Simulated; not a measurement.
Reactions of C₂H₅GeSb, SMILES `C#[C][GeH2][SbH2]`.

Isolated molecules relaxed with PBE0-D4/def2-TZVP; ΔE leaves out vibrations. CCSD(T)/CBS adds triple-zeta CCSD(T) − MP2 to the extrapolated MP2 energy (def2 sets, frozen cores). This one scheme is used for every species. def2 core potentials past Kr. For Ge, Sb outer-core shells are correlated without core-valence functions, which leaves a few kJ/mol of doubt a bond. Scalar relativity is left out up to krypton. One conformer a species, not always the lowest.

```
                                                                         reaction  HF/CBS(def2) (kJ/mol)
      `C#[C][GeH2][SbH2]` + `N[SiH2]CCl` → `C#[C][GeH2][CH2]Cl` + `N[SiH2][SbH2]`                     45
                        `C#[C][GeH2][SbH2]` + NH₃ → `C#[C][GeH2][NH2]` + `[SbH3]`                     32
                         `C#[C][GeH2][SbH2]` + H₂O → `C#[C][GeH2][OH]` + `[SbH3]`                      8
                     `C#[C][GeH2][SbH2]` + Cl₂ → `[Cl][SbH2]` + `C#[C][GeH2][Cl]`                   -288
`C#[C][GeH2][SbH2]` + `C[SiH2]S[SiH3]` → `C[SiH2][S][SbH2]` + `C#[C][GeH2][SiH3]`                     48
                   `C#[C][GeH2][SbH2]` + `NC=O` → `O=C[NH][SbH2]` + `C#[C][GeH3]`                     53
                        `C#[C][GeH2][SbH2]` + `N=CO` → `C#COC=N` + `[GeH3][SbH2]`                    133
                         `C#[C][GeH2][SbH2]` + HCl → `C#[C][GeH2][Cl]` + `[SbH3]`                    -41
                       `C#[C][GeH2][SbH2]` + CH₃SH → `C[S][SbH2]` + `C#[C][GeH3]`                      6
        `C#[C][GeH2][SbH2]` + `C[SiH](O)F` → `C[SiH](O)[SbH2]` + `C#[C][GeH2][F]`                    130
```

(1) Give the CCSD(T)/CBS values in the same order. (Estimate.)

Largest T1 diagnostic: 0.017, for `O=C[NH][SbH2]`.

Results:

(1) The program gave: 39, 52, 37, -247, 45, 53, 137, -14, 10, 130 kJ/mol.

Wall times of runs on species here (2 to 12 atoms): PBE0-D4/def2-TZVP relaxation (27 runs), 0.65 to 77 s each; PBE0-D4/def2-TZVP vibrational analysis (23 runs), 0.8 s to 2.5 min each. They ran on 2 to 4 threads of various AMD EPYC, Arm Neoverse and Intel Xeon processors (where recorded). Some hosts were shared, so the times are rough. The program was a development build.
